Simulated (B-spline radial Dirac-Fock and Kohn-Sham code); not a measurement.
Scattering functions of Sm¹⁹⁺

System: samarium as Sm¹⁹⁺, configuration [Kr] 4d7.

Method: Dirac-Fock densities. Computed with a radial B-spline solver. f₀ is the Fourier transform of the spherical electron density, S the Waller-Hartree incoherent function, and s = sin θ/λ. The electron scattering factor follows from the Mott-Bethe formula f_e = 0.023934 Å⁻¹·(Z − f₀)/s².

```csv
s (Å⁻¹),f₀,S,f_e (Å)
0,43.000,0.000,–
0.03,42.953,0.041,506.525
0.04,42.916,0.072,285.467
0.05,42.870,0.113,183.148
0.06,42.812,0.162,127.566
0.07,42.745,0.220,94.051
0.09,42.580,0.362,57.383
0.11,42.375,0.537,38.819
0.14,41.995,0.859,24.428
0.17,41.533,1.246,16.950
0.21,40.798,1.853,11.507
0.26,39.706,2.732,7.893
0.32,38.186,3.918,5.566
0.4,35.902,5.626,3.904
0.49,33.146,7.595,2.876
0.61,29.475,10.137,2.092
0.75,25.596,12.879,1.549
0.93,21.626,16.047,1.117
1.16,18.143,19.536,0.780
1.43,15.427,22.814,0.545
1.77,12.729,25.922,0.376
2.19,9.812,28.846,0.260
2.71,7.198,31.639,0.179
```

f₀ starts at the number of electrons, 43, and has fallen to half at s ≈ 0.94 Å⁻¹. The sum of ⟨r²⟩ over the electrons is 7.102 bohr². For an ion f_e diverges as s goes to zero, because of the net charge.
